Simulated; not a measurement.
Program: an electronic-structure code. Geometries: PBE0-D4/def2-TZVP. ΔE: electronic, gas phase. CCSD(T)/CBS adds triple-zeta CCSD(T) − MP2 to the extrapolated MP2 energy (def2 sets, frozen cores). This one scheme is used for every species. Functionals use def2-TZVPP. B3LYP here is the variant with VWN-RPA as its local correlation; programs differ in this. For Se outer-core shells are correlated without core-valence functions, which leaves a few kJ/mol of doubt a bond. Scalar relativity is left out up to krypton. Each species was taken in one conformer, which may not be the lowest.

Reaction (formal exchange of groups at the Si–Se bond): `C[SiH](S)[SeH]` + `[SiH3]Cl` → `C[SiH](S)[SiH2]Cl` + H₂Se

`C[SiH](S)[SeH]`:

Z-matrix (Å, degrees):
```
C
Si 1 1.862
H 1 1.092 2 109.9
H 1 1.092 2 110.7 3 -120.1
H 1 1.094 2 110.5 3 119.7
S 2 2.140 1 110.8 3 178.9
Se 2 2.275 1 113.5 3 58.9
H 2 1.486 1 110.6 3 -56.7
H 6 1.346 2 94.5 1 42.2
H 7 1.470 2 92.8 1 60.1
```

`[SiH3]Cl`:

```xyz
5

Si    0.021   -0.008   -0.127
Cl   -0.309    0.119    1.896
H     0.888    1.121   -0.534
H    -1.285    0.067   -0.822
H     0.685   -1.300   -0.414
```

`C[SiH](S)[SiH2]Cl`:

Cartesian coordinates in Å:
```
C 1.102 0.058 1.417
Si 0.613 -0.482 -0.303
S 1.450 0.753 -1.842
Si -1.710 -0.401 -0.570
Cl -2.216 1.606 -0.433
H 2.189 0.086 1.512
H 0.712 1.055 1.630
H 0.703 -0.634 2.164
H 1.128 -1.846 -0.603
H 0.656 1.803 -1.563
H -2.471 -1.112 0.490
H -2.156 -0.886 -1.899
```

H₂Se:

```xyz
3

Se    0.150   -0.006   -0.668
H    -0.478    0.965    0.235
H     0.328   -0.959    0.433
```

| level | ΔE (kcal/mol) | difference from CCSD(T)/CBS |
| --- | --- | --- |
| PBE-D4 | 12.1 | -3.6 |
| r2SCAN-D4 | 14.4 | -1.3 |
| PBE0-D4 | 13.3 | -2.4 |
| B3LYP-D4 | 14.0 | -1.7 |
| ωB97X-V | 14.5 | -1.2 |
| ωB97M-V | 15.7 | 0.0 |
| B2PLYP | 16.0 | 0.3 |
| PBE | 12.9 | -2.8 |
| r2SCAN | 14.7 | -1.0 |
| PBE0 | 14.1 | -1.6 |
| B3LYP | 15.1 | -0.6 |
| HF/def2-TZVPP | 18.2 | 2.5 |
| MP2/def2-TZVPP | 17.4 | 1.7 |
| SCS-MP2/def2-TZVPP | 17.2 | 1.5 |
| CCSD/def2-TZVPP | 15.5 | -0.2 |
| CCSD(T)/def2-TZVPP | 15.1 | -0.6 |
| HF/def2-QZVPP | 18.3 | 2.6 |
| MP2/def2-QZVPP | 17.8 | 2.1 |
| SCS-MP2/def2-QZVPP | 17.5 | 1.8 |
| HF/CBS(def2) | 18.3 | 2.6 |
| MP2/CBS(def2) | 18.0 | 2.3 |
| CCSD/CBS(def2) | 16.1 | 0.4 |
| CCSD(T)/CBS | 15.7 | 0 |

Largest T1 diagnostic among the species: 0.011.

In def2-TZVPP, CCSD(T) changes the Hartree–Fock value by −3.1 kcal/mol (the triples alone add −0.3 kcal/mol) and MP2 changes it by −0.8 kcal/mol. The D4 term adds −1.1 kcal/mol with B3LYP and −0.8 kcal/mol with PBE0; it sums over pairs of atoms, weighted by their polarisabilities, and B3LYP, whose exchange is more repulsive, gets the larger term. From PBE to PBE0 (25 % exact exchange), in def2-TZVPP and without D4, ΔE moves by +1.2 kcal/mol.

CCSD(T)/CBS has its own doubt, a few kJ/mol and more with outer-core shells, so smaller differences from it don't rank the levels.

Wall times of runs on species here (3 to 12 atoms): PBE-D4/def2-TZVPP single point (4 runs), 0.8 to 3.8 s each on 2 to 4 threads; B97M-V/def2-TZVPP single point (2 runs), 2.3 to 3.9 s each on 2 threads; r2SCAN-D4/def2-TZVPP single point (4 runs), 1.3 to 8 s each on 2 to 4 threads; wB97M-V/def2-TZVPP single point (4 runs), 1.8 to 19 s each on 2 to 4 threads; PBE0-D4/def2-TZVP relaxation (4 runs), 3.7 to 50 s each on 2 to 4 threads; CCSD(T)/def2-TZVPP single point (4 runs), 1.4 s to 4.8 min each on 2 to 4 threads. They ran on AMD EPYC 7R13 or Arm Neoverse V1 (where recorded). Some hosts were shared, and the program was a development build.
